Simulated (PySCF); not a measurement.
PySCF input for AlClH4O2Si, SMILES [SiH2](Cl)[Al]([OH])[OH], B3LYP/def2-TZVP. Geometry: TPSSh-D3(BJ)/def2-SVP. The structure was generated by enumeration; whether it is a known compound was not checked. Other conformers were not sampled.

```python
import numpy as np
from pyscf import gto, scf, dft, lo
from pyscf.data import radii
from pyscf.prop.polarizability import rks as pol

mol = gto.M(
    atom='''
    Si   -1.29584424   -0.41214303   -0.18097567
    Cl   -1.65588491    1.66399530   -0.23850660
    Al    1.10938826   -0.62316748    0.15809052
    O     1.76302030   -2.19217688    0.26501833
    O     2.14424918    0.72837315    0.28999945
    H    -1.80214437   -0.98297522   -1.46049159
    H    -2.13642175   -0.97563093    0.91225405
    H     2.69722804   -2.39490416    0.39562929
    H     1.85299787    1.64719982    0.24556077
    ''',
    basis='def2-TZVP',
    charge=0,
    spin=0,
    max_memory=1600,
    verbose=4,
)
mf = dft.RKS(mol, xc='b3lyp').density_fit(auxbasis='def2-universal-jkfit')
mf.grids.level = 3
mf.conv_tol = 1e-10
mf.max_cycle = 100
mf.kernel()
mf.analyze()

# [left out here: the lines that compute and print the populations, bond orders and multipoles]
```

Program output:

```
PySCF version 2.14.0

[INPUT] verbose = 4
[INPUT] num. atoms = 9
[INPUT] num. electrons = 64
[INPUT] charge = 0
[INPUT] spin (= nelec alpha-beta = 2S) = 0
[INPUT] symmetry False subgroup None
[INPUT] Mole.unit = angstrom
[INPUT] Symbol           X                Y                Z      unit          X                Y                Z       unit  Magmom
[INPUT]  1 Si    -1.295844240000  -0.412143030000  -0.180975670000 AA   -2.448790713695  -0.778837450848  -0.341994451510 Bohr   0.0
[INPUT]  2 Cl    -1.655884910000   1.663995300000  -0.238506600000 AA   -3.129168973700   3.144495389563  -0.450712152901 Bohr   0.0
[INPUT]  3 Al     1.109388260000  -0.623167480000   0.158090520000 AA    2.096439977208  -1.177615866935   0.298747785690 Bohr   0.0
[INPUT]  4 O      1.763020300000  -2.192176880000   0.265018330000 AA    3.331625519049  -4.142613919804   0.500812061690 Bohr   0.0
[INPUT]  5 O      2.144249180000   0.728373150000   0.289999450000 AA    4.052043693023   1.376425769987   0.548019536774 Bohr   0.0
[INPUT]  6 H     -1.802144370000  -0.982975220000  -1.460491590000 AA   -3.405559296227  -1.857553953034  -2.759929112331 Bohr   0.0
[INPUT]  7 H     -2.136421750000  -0.975630930000   0.912254050000 AA   -4.037251994064  -1.843675256355   1.723910310525 Bohr   0.0
[INPUT]  8 H      2.697228040000  -2.394904160000   0.395629290000 AA    5.097022291097  -4.525712956982   0.747631004956 Bohr   0.0
[INPUT]  9 H      1.852997870000   1.647199820000   0.245560770000 AA    3.501658483702   3.112756532233   0.464042602237 Bohr   0.0

nuclear repulsion = 322.117250290002
number of shells = 77
number of NR pGTOs = 313
number of NR cGTOs = 197
basis = def2-TZVP
ecp = {}


******** <class 'pyscf.df.df_jk.DFRKS'> ********
method = DFRKS
initial guess = minao
damping factor = 0
level_shift factor = 0
DIIS = <class 'pyscf.scf.diis.CDIIS'>
diis_start_cycle = 1
diis_space = 8
diis_damp = 0
SCF conv_tol = 1e-10
SCF conv_tol_grad = None
SCF max_cycles = 100
direct_scf = False
[...]
MO #142 energy= 2.41890489308508   occ= 0
MO #143 energy= 2.46792358013349   occ= 0
MO #144 energy= 2.49642362396087   occ= 0
MO #145 energy= 2.50415955295298   occ= 0
MO #146 energy= 2.53361579422702   occ= 0
MO #147 energy= 2.63948291623486   occ= 0
MO #148 energy= 2.6720779032336    occ= 0
MO #149 energy= 2.68865826032421   occ= 0
MO #150 energy= 2.71232649248251   occ= 0
MO #151 energy= 2.7598099850665    occ= 0
MO #152 energy= 2.83567007171779   occ= 0
MO #153 energy= 2.89204220334302   occ= 0
MO #154 energy= 2.89958989530435   occ= 0
MO #155 energy= 3.04016162729112   occ= 0
MO #156 energy= 3.27258164781583   occ= 0
MO #157 energy= 3.39869628822534   occ= 0
MO #158 energy= 3.78656734161926   occ= 0
MO #159 energy= 3.79398105982966   occ= 0
MO #160 energy= 5.10535779860922   occ= 0
MO #161 energy= 5.13573216385869   occ= 0
MO #162 energy= 5.13831454122114   occ= 0
MO #163 energy= 5.13887111463355   occ= 0
MO #164 energy= 5.14433517967199   occ= 0
MO #165 energy= 5.15887863250976   occ= 0
MO #166 energy= 5.16696615656011   occ= 0
MO #167 energy= 5.18647404218778   occ= 0
MO #168 energy= 5.40412601871089   occ= 0
MO #169 energy= 5.41760430479131   occ= 0
MO #170 energy= 5.44357618517237   occ= 0
MO #171 energy= 5.46068496661383   occ= 0
MO #172 energy= 6.12650567541143   occ= 0
MO #173 energy= 6.15715852199516   occ= 0
MO #174 energy= 6.176493020554     occ= 0
MO #175 energy= 6.24207099345394   occ= 0
MO #176 energy= 6.2914110845523    occ= 0
MO #177 energy= 6.31464295953673   occ= 0
MO #178 energy= 6.38009318035922   occ= 0
MO #179 energy= 6.45431638192535   occ= 0
MO #180 energy= 6.51421588658247   occ= 0
MO #181 energy= 6.52912906276304   occ= 0
MO #182 energy= 6.54510573448788   occ= 0
MO #183 energy= 6.68503362022309   occ= 0
MO #184 energy= 6.74363820316812   occ= 0
MO #185 energy= 7.00467518560688   occ= 0
MO #186 energy= 7.0582878136458    occ= 0
MO #187 energy= 7.83752219327934   occ= 0
MO #188 energy= 9.16093372330452   occ= 0
MO #189 energy= 9.57269041766408   occ= 0
MO #190 energy= 9.73859700626008   occ= 0
MO #191 energy= 10.3702614854592   occ= 0
MO #192 energy= 10.7169685323009   occ= 0
MO #193 energy= 10.7337240642658   occ= 0
MO #194 energy= 11.1398559837331   occ= 0
MO #195 energy= 24.8326980965053   occ= 0
MO #196 energy= 43.3893443201829   occ= 0
MO #197 energy= 43.4279121182867   occ= 0
 ** Mulliken pop on meta-lowdin orthogonal AOs  **
 ** Mulliken pop  **
pop of  0 Si 1s           1.99999
pop of  0 Si 2s           1.99965
pop of  0 Si 3s           1.13232
pop of  0 Si 4s           0.00409
pop of  0 Si 5s           0.00025
pop of  0 Si 2px          1.99986
pop of  0 Si 2py          1.99983
pop of  0 Si 2pz          1.99985
pop of  0 Si 3px          1.01850
pop of  0 Si 3py          0.54416
pop of  0 Si 3pz          0.87330
pop of  0 Si 4px          0.00736
pop of  0 Si 4py          0.01124
pop of  0 Si 4pz          0.00813
pop of  0 Si 5px          0.00042
pop of  0 Si 5py          0.00042
pop of  0 Si 5pz          0.00050
pop of  0 Si 6px          0.00005
pop of  0 Si 6py          0.00004
pop of  0 Si 6pz          0.00008
pop of  0 Si 3dxy         0.00712
pop of  0 Si 3dyz         0.01079
pop of  0 Si 3dz^2        0.00712
pop of  0 Si 3dxz         0.00347
pop of  0 Si 3dx2-y2      0.01217
pop of  0 Si 4dxy         0.00149
pop of  0 Si 4dyz         0.00126
pop of  0 Si 4dz^2        0.00115
pop of  0 Si 4dxz         0.00225
pop of  0 Si 4dx2-y2      0.00142
pop of  0 Si 4f-3         0.00075
pop of  0 Si 4f-2         0.00012
pop of  0 Si 4f-1         0.00098
pop of  0 Si 4f+0         0.00032
pop of  0 Si 4f+1         0.00063
pop of  0 Si 4f+2         0.00032
pop of  0 Si 4f+3         0.00106
pop of  1 Cl 1s           1.99999
pop of  1 Cl 2s           1.99969
pop of  1 Cl 3s           1.87050
pop of  1 Cl 4s           0.00105
pop of  1 Cl 5s           0.00018
pop of  1 Cl 2px          1.99992
pop of  1 Cl 2py          1.99990
pop of  1 Cl 2pz          1.99992
pop of  1 Cl 3px          1.93531
pop of  1 Cl 3py          1.55402
pop of  1 Cl 3pz          1.93971
pop of  1 Cl 4px          0.00294
pop of  1 Cl 4py          0.00166
pop of  1 Cl 4pz          0.00174
pop of  1 Cl 5px          0.00010
pop of  1 Cl 5py          0.00034
pop of  1 Cl 5pz          0.00009
pop of  1 Cl 6px          0.00025
pop of  1 Cl 6py          0.00007
pop of  1 Cl 6pz          0.00016
pop of  1 Cl 3dxy         0.00354
pop of  1 Cl 3dyz         0.00269
pop of  1 Cl 3dz^2        0.00287
pop of  1 Cl 3dxz         0.00024
pop of  1 Cl 3dx2-y2      0.00751
pop of  1 Cl 4dxy         0.00036
pop of  1 Cl 4dyz         0.00029
pop of  1 Cl 4dz^2        0.00014
pop of  1 Cl 4dxz         0.00005
pop of  1 Cl 4dx2-y2      0.00028
pop of  1 Cl 4f-3         0.00046
pop of  1 Cl 4f-2         0.00003
pop of  1 Cl 4f-1         0.00032
pop of  1 Cl 4f+0         0.00010
pop of  1 Cl 4f+1         0.00003
pop of  1 Cl 4f+2         0.00014
pop of  1 Cl 4f+3         0.00031
pop of  2 Al 1s           1.99997
pop of  2 Al 2s           1.99938
pop of  2 Al 3s           0.74946
pop of  2 Al 4s           0.00520
pop of  2 Al 5s           0.00026
pop of  2 Al 2px          1.99981
pop of  2 Al 2py          1.99983
pop of  2 Al 2pz          1.99975
pop of  2 Al 3px          0.54817
pop of  2 Al 3py          0.34407
pop of  2 Al 3pz          0.28884
pop of  2 Al 4px          0.01232
pop of  2 Al 4py          0.00781
pop of  2 Al 4pz          0.00172
pop of  2 Al 5px          0.00153
pop of  2 Al 5py          0.00034
pop of  2 Al 5pz          0.00018
pop of  2 Al 6px          0.00033
pop of  2 Al 6py          0.00073
pop of  2 Al 6pz          0.00010
pop of  2 Al 3dxy         0.00704
pop of  2 Al 3dyz         0.01743
pop of  2 Al 3dz^2        0.00255
pop of  2 Al 3dxz         0.00310
pop of  2 Al 3dx2-y2      0.01512
pop of  2 Al 4dxy         0.00276
pop of  2 Al 4dyz         0.00038
pop of  2 Al 4dz^2        0.00027
pop of  2 Al 4dxz         0.00070
pop of  2 Al 4dx2-y2      0.00205
pop of  2 Al 4f-3         0.00106
pop of  2 Al 4f-2         0.00046
pop of  2 Al 4f-1         0.00048
pop of  2 Al 4f+0         0.00097
pop of  2 Al 4f+1         0.00059
pop of  2 Al 4f+2         0.00028
pop of  2 Al 4f+3         0.00166
pop of  3 O 1s            1.99995
pop of  3 O 2s            1.63029
pop of  3 O 3s            0.00239
pop of  3 O 4s            0.00075
pop of  3 O 5s            0.00009
pop of  3 O 2px           1.50029
pop of  3 O 2py           1.77929
pop of  3 O 2pz           1.83517
pop of  3 O 3px           0.00321
pop of  3 O 3py           0.00491
pop of  3 O 3pz           0.00554
pop of  3 O 4px           0.00028
pop of  3 O 4py           0.00099
pop of  3 O 4pz           0.00015
pop of  3 O 3dxy          0.00143
pop of  3 O 3dyz          0.00127
pop of  3 O 3dz^2         0.00184
pop of  3 O 3dxz          0.00050
pop of  3 O 3dx2-y2       0.00368
pop of  3 O 4dxy          0.00025
pop of  3 O 4dyz          0.00021
pop of  3 O 4dz^2         0.00022
pop of  3 O 4dxz          0.00002
pop of  3 O 4dx2-y2       0.00027
pop of  3 O 4f-3          0.00021
pop of  3 O 4f-2          0.00007
pop of  3 O 4f-1          0.00009
pop of  3 O 4f+0          0.00013
pop of  3 O 4f+1          0.00022
pop of  3 O 4f+2          0.00003
pop of  3 O 4f+3          0.00031
pop of  4 O 1s            1.99995
pop of  4 O 2s            1.63226
pop of  4 O 3s            0.00248
pop of  4 O 4s            0.00073
pop of  4 O 5s            0.00009
pop of  4 O 2px           1.82477
pop of  4 O 2py           1.44841
pop of  4 O 2pz           1.84003
pop of  4 O 3px           0.00583
pop of  4 O 3py           0.00296
pop of  4 O 3pz           0.00565
pop of  4 O 4px           0.00058
pop of  4 O 4py           0.00068
pop of  4 O 4pz           0.00015
pop of  4 O 3dxy          0.00351
pop of  4 O 3dyz          0.00007
pop of  4 O 3dz^2         0.00195
pop of  4 O 3dxz          0.00169
pop of  4 O 3dx2-y2       0.00182
pop of  4 O 4dxy          0.00039
pop of  4 O 4dyz          0.00003
pop of  4 O 4dz^2         0.00023
pop of  4 O 4dxz          0.00020
pop of  4 O 4dx2-y2       0.00016
pop of  4 O 4f-3          0.00022
pop of  4 O 4f-2          0.00001
pop of  4 O 4f-1          0.00026
pop of  4 O 4f+0          0.00012
pop of  4 O 4f+1          0.00007
pop of  4 O 4f+2          0.00006
pop of  4 O 4f+3          0.00031
pop of  5 H 1s            1.07012
pop of  5 H 2s            0.00355
pop of  5 H 3s            0.00071
pop of  5 H 2px           0.00056
pop of  5 H 2py           0.00053
pop of  5 H 2pz           0.00288
pop of  6 H 1s            1.07008
pop of  6 H 2s            0.00355
pop of  6 H 3s            0.00071
pop of  6 H 2px           0.00139
pop of  6 H 2py           0.00052
pop of  6 H 2pz           0.00207
pop of  7 H 1s            0.63650
pop of  7 H 2s            0.00573
pop of  7 H 3s            0.00588
pop of  7 H 2px           0.00078
pop of  7 H 2py           0.00127
pop of  7 H 2pz           0.00143
pop of  8 H 1s            0.63056
pop of  8 H 2s            0.00592
pop of  8 H 3s            0.00591
pop of  8 H 2px           0.00147
pop of  8 H 2py           0.00062
pop of  8 H 2pz           0.00148
 [note: PySCF takes these on meta-Lowdin orbitals]
 ** Mulliken atomic charges  **
charge of    0Si =      0.34756
charge of    1Cl =     -0.32691
charge of    2Al =      0.98331
charge of    3O =     -0.77407
charge of    4O =     -0.77565
charge of    5H =     -0.07835
charge of    6H =     -0.07831
charge of    7H =      0.34841
charge of    8H =      0.35402
Dipole moment(X, Y, Z, Debye):  0.89164, -0.37326,  0.12307
Mulliken charges [ 0.1957 -0.2834  0.6259 -0.5545 -0.5439 -0.0362 -0.0361  0.3148  0.3177] spin [0. 0. 0. 0. 0. 0. 0. 0. 0.]
lowdin charges [-0.0835  0.1518 -0.1066 -0.1329 -0.1348 -0.0306 -0.0306  0.1835  0.1838] spin [0. 0. 0. 0. 0. 0. 0. 0. 0.]
meta_lowdin charges [ 0.3476 -0.3269  0.9833 -0.7741 -0.7756 -0.0784 -0.0783  0.3484  0.354 ] spin [0. 0. 0. 0. 0. 0. 0. 0. 0.]
IAO charges [ 0.3883 -0.3457  1.0865 -0.8229 -0.8263 -0.1072 -0.1072  0.3635  0.3708] spin [0. 0. 0. 0. 0. 0. 0. 0. 0.]
bond order Si1-Cl2: Mayer 1.056, Wiberg (Lowdin) 1.722
bond order Si1-Al3: Mayer 0.870, Wiberg (Lowdin) 1.054
bond order Cl2-Al3: Mayer 0.044, Wiberg (Lowdin) 0.129
bond order Al3-O4: Mayer 1.195, Wiberg (Lowdin) 1.703
bond order Al3-O5: Mayer 1.196, Wiberg (Lowdin) 1.696
bond order Si1-H6: Mayer 0.927, Wiberg (Lowdin) 0.937
bond order Si1-H7: Mayer 0.927, Wiberg (Lowdin) 0.937
bond order Al3-H8: Mayer 0.025, Wiberg (Lowdin) 0.111
bond order O4-H8: Mayer 0.884, Wiberg (Lowdin) 1.015
bond order Al3-H9: Mayer 0.026, Wiberg (Lowdin) 0.112
bond order O5-H9: Mayer 0.882, Wiberg (Lowdin) 1.015
dipole / D [ 0.8916 -0.3733  0.1231] traceless quadrupole (Buckingham) / D A [[-1.5415  0.3946 -0.6338]
 [ 0.3946 -1.4787  0.1262]
 [-0.6338  0.1262  3.0202]]
ESP charges [-0.066  -0.1709  0.966  -0.8117 -0.7819  0.0135  0.0158  0.4428  0.3923]
Isotropic polarizability 70.8589762263
Polarizability anisotropy 21.2344870367
 [note: in bohr^3; this value uses only the diagonal elements in the input frame. The off-diagonal ones (xy -5.31, xz 3.25, yz -0.86) are left out, so the full, rotation-invariant anisotropy is larger]
```

The run converged.

Cost: roughly 100 core-seconds.
